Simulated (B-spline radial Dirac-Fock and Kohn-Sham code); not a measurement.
# Ionisation of each subshell: Se⁵⁺

System: the Se⁵⁺ ion in the configuration [Ar] 3d10 4s1, inside a Watson sphere of charge -5 and radius 2 Å (a model of the Madelung potential; inside it an electron's potential energy is raised by 36.0 eV); nuclear rms radius 4.14 fm (A = 80).

Input file task.json (cfg lists n, l and occupation; rrms is the nuclear radius in fm):

```json
{"items": [{
  "Z": 34,
  "q": 5,
  "cfg": [[1, 0, 2], [2, 0, 2], [2, 1, 6], [3, 0, 2], [3, 1, 6], [3, 2, 10], [4, 0, 1]],
  "A": 80,
  "rrms": 4.14,
  "watson": [-5, 2.0],
  "do": ["binding"]
}]}
```

Launch: `python xray_run.py task.json out`

These are calculated numbers from a radial B-spline solver; the model is multi-electron Dirac-Fock with separately optimised hole states, Breit and Lamb-shift corrections added in first order. The model has no electron correlation. Energies are counted from the vacuum level. Subshells whose hole state is unreliable or did not converge are left out.

All terms are in eV, carry their sign (relaxation lowers the binding energy) and add up to the binding energy; ⟨r⟩ is the mean radius of the orbital in the initial state.

```
subshell  −ε (Koopmans)  relaxation   Gaunt  retardation    QED  binding energy  ⟨r⟩ (bohr)
       K        12779.7      -47.71  -19.68         1.33  -8.93         12704.8       0.044
      L1         1730.6      -22.36   -1.44         0.05  -0.97          1705.9       0.195
      L2         1549.7      -24.51   -2.71         0.29   0.11          1522.8       0.168
      L3         1507.5      -24.07   -1.90         0.32   0.02          1481.8       0.172
      M2          219.6       -4.53   -0.32         0.04   0.02           214.8       0.580
      M3          213.4       -4.36   -0.20         0.04   0.00           208.9       0.589
      M4          103.8       -4.45   -0.03         0.00   0.01           99.30       0.613
      M5          102.8       -4.38    0.01         0.00   0.01               ?       0.617
      N1          44.88       -0.11   -0.03         0.00  -0.02           44.72       1.566
```

Question: Which binding energy belongs in the row of M5?

Answer: 98.44 eV, the sum of the terms in that row (to rounding).

For the deepest level, K (1s), the Breit terms make up -0.144 % of the binding energy, QED -0.070 % and orbital relaxation -0.376 %.

Spin-orbit splittings: 2p 41.01 eV, 3p 5.95 eV, 3d 0.86 eV.
